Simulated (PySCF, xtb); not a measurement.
CH5B2F: 4 structures ranked

4 gas-phase structures of CH5B2F, found in a search over its isomers (lower ones may exist). Each was relaxed with GFN2-xTB; where two conformers were screened, the lower at r2SCAN-D4/def2-SVP is listed:

A. `CBBF`, a singlet
B. `BCBF`, a singlet
C. `BC(B)F`, a singlet
D. `BB(C)F`, a singlet

Question: Which do you expect lowest at r2SCAN-D4/def2-SVP, and how would the others follow?

Answer: Calculated order at r2SCAN-D4/def2-SVP: B (0.000), D (0.442), A (0.510), C (2.673) eV.

Energies above the lowest of each column, in eV:

```tsv
structure	GFN2-xTB	HF/STO-3G	r2SCAN-D4/def2-SVP
B	0.000	0.000	0.000
D	0.607	0.429	0.442
A	0.578	0.460	0.510
C	1.693	2.498	2.673
```

Every level run on B puts it lowest or level with the lowest. Flexible structures stand in one conformer each, not always the lowest. No reliable frequencies are at hand for these structures.

Over these structures GFN2-xTB departs from r2SCAN-D4/def2-SVP by 0.396 eV on average once a common shift is removed. The r2SCAN-D4/def2-SVP energy: about 8.3 s on a shared host (PySCF 2.14.0).
